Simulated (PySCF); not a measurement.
How methods differ on the fine-structure interval of Es(68+)

Es(68+) [Ar] 3d10 4s2 4p1 [4p1/2^1, M_J = 1/2] → Es(68+) [Ar] 3d10 4s2 4p1 [4p3/2^1, M_J = 3/2], as a difference of total energies. All numbers are calculated (PySCF 2.14, the two-component X2C-1e Hamiltonian, in an even-tempered Gaussian basis (15 s from 14 bohr⁻², ratio 2.8; 14 p from 18 bohr⁻², ratio 2.8; 8 d from 31 bohr⁻², ratio 2.8; 4 f from 70 bohr⁻², ratio 3)). Correlated levels: [Ne] frozen; the 70 highest virtual spinors dropped. "Screened" scales the spin-orbit matrix elements by Boettger's factors to mimic the two-electron term; Breit and QED terms are absent.

```json
{"method": "GHF (screened spin-orbit)", "fine-structure interval (cm⁻¹)": "3795000"}
{"method": "GMP2 (screened spin-orbit)", "fine-structure interval (cm⁻¹)": "3790500"}
{"method": "GHF (bare spin-orbit)", "fine-structure interval (cm⁻¹)": "3892500"}
```
